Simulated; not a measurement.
Reactions of `BOC[SiH2]Cl`.

Gas-phase electronic energies from the program, PBE0-D4/def2-TZVP geometries. CBS: MP2 limit from def2 TZ/QZ plus the TZ coupled-cluster correction, frozen cores. This one scheme is used for every species. DFT in def2-TZVPP. For Ge outer-core shells are correlated without core-valence functions, which leaves a few kJ/mol of doubt a bond. Scalar relativity is left out up to krypton. One conformer a species, not always the lowest.

```tsv
reaction	B2PLYP (kJ/mol)	CCSD(T)/CBS(def2) (kJ/mol)
`BOC[SiH2]Cl` + `OCF` → `BOCF` + `OC[SiH2]Cl`	14	13
`BOC[SiH2]Cl` + NH₃ → `NC[SiH2]Cl` + `BO`	-14	-15
`BOC[SiH2]Cl` + `C[CH](C)[GeH3]` → `CC(C)[SiH2]Cl` + `BO[CH2][GeH3]`	-4	-3
`BOC[SiH2]Cl` + CH₄ → `BOC[SiH2]C` + HCl	106	103
`BOC[SiH2]Cl` + H₂ → `BOC[SiH3]` + HCl	76	80
`BOC[SiH2]Cl` + `CC(C)O[SiH3]` → `CC(C)O[SiH2]Cl` + `BOC[SiH3]`	-15	-16
```

Largest T1 diagnostic: 0.014, for `BOC[SiH3]`.

Wall-clock times of runs on species here: PBE0-D4/def2-TZVP vibrational analysis (14 runs), 0.15 s to 12 min each. They ran on 2 to 4 threads of various AMD EPYC, Arm Neoverse and Intel Xeon processors (where recorded). Some shared hosts; development build.
